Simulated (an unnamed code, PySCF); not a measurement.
Species: C₃H₈S, charge 0, singlet. C3H8S (SMILES CCCS).
B3LYP-D3(BJ)/def2-TZVP minimum from the unnamed code:
```
C
H 1 1.0922
H 1 1.0938 2 106.37
C 1 1.5232 2 109.02 3 117.51
H 4 1.0908 1 111.06 2 -179.23
H 4 1.0920 5 107.05 1 120.69
C 1 1.5275 2 110.32 3 -118.99
H 7 1.0912 1 111.08 2 58.58
H 7 1.0925 8 107.75 1 -122.13
H 7 1.0925 8 107.75 9 -115.92
S 4 1.8277 5 109.07 6 112.19
H 11 1.3437 4 96.79 5 62.42
```
Charge 0, spin multiplicity 1.

Atomisation energy term by term, kcal/mol (programs: the unnamed code). Radicals and triplets start from unrestricted determinants; spin-orbit coupling is neglected. Cores are frozen in correlated methods. Rows without X2C or -DK are non-relativistic. CBS(X,Y): correlation extrapolated as X^-3, Hartree-Fock from the larger set. A bracket is a step between two methods taken in the basis named. 'core' is core correlation in cc-pwCVTZ (1s frozen past Ne), 'X2C' scalar relativity in cc-pVTZ-DK, both at CCSD(T). Where a partner has so few electrons that a lower coupled-cluster level is exact, that level stands in.

| term | basis | kcal/mol |
|---|---|---|
| Hartree-Fock | cc-pV(Q+d)Z | 799.74 |
| CCSD correlation | CBS(cc-pV(T+d)Z,cc-pV(Q+d)Z) | 249.79 |
| (T) | CBS(cc-pV(T+d)Z,cc-pV(Q+d)Z) | 14.20 |
| CCSDT(Q) - CCSD(T) | cc-pV(D+d)Z | 0.48 |
| core correlation | cc-pwCVTZ | 3.77 |
| scalar relativity | X2C, cc-pVTZ-DK | -0.95 |
| minus zero-point energy | harmonic, PySCF's Hessian at B3LYP-D3(BJ)/def2-TZVP | -64.69 |
| sum: D0 |  | 1002.3 |
